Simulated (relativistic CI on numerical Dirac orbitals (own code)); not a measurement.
Method of calculation: Dirac-Coulomb-Breit CI, separate exchange-only KLI orbitals for each configuration, a model potential for QED, unscaled Slater integrals (own radial code, finite nucleus).

The strongest absorption lines from the ground level of an ion, among the configurations computed and to levels below about 35200 eV (vacuum wavelength in Å, gf): 0.4147 (0.1), 0.4233 (0.79), 0.4526 (0.45), 0.4536 (0.23), 0.4784 (0.043), 0.5954 (2.2), 0.6115 (0.18), 0.7206 (0.27).

Which ion is it?
A. Hs¹⁰⁰⁺
B. Lv¹⁰⁶⁺
C. Hs⁹⁸⁺
D. Hs⁹⁶⁺

C. Hs⁹⁸⁺ has 10 electrons and the ground level 2s2 2p6 1S_0; the strongest line goes to 2s2 2p5 3d 1P°_1. The pattern of lines fixes the number of electrons, and along that sequence the line energies rise steadily with the charge (about as its square where n changes within one kind of shell, about linearly where n is kept but much faster in heavy ions where fine structure, which grows about as Z⁴, sets the gap, and irregularly where shells cross), which fixes Z. Configurations outside the model, such as inner-shell arrays, can give stronger lines. At this charge energies of transitions that change n are usually good to better than 1 %, and those within a shell (Δn = 0) to a few per cent.

LS names give the leading component of a level, which can be under half, so a name can repeat, a term be missing and a line seem to break the LS rules.

Time and hardware: the run behind this took 0.77 s of wall time on one thread (processor not recorded).
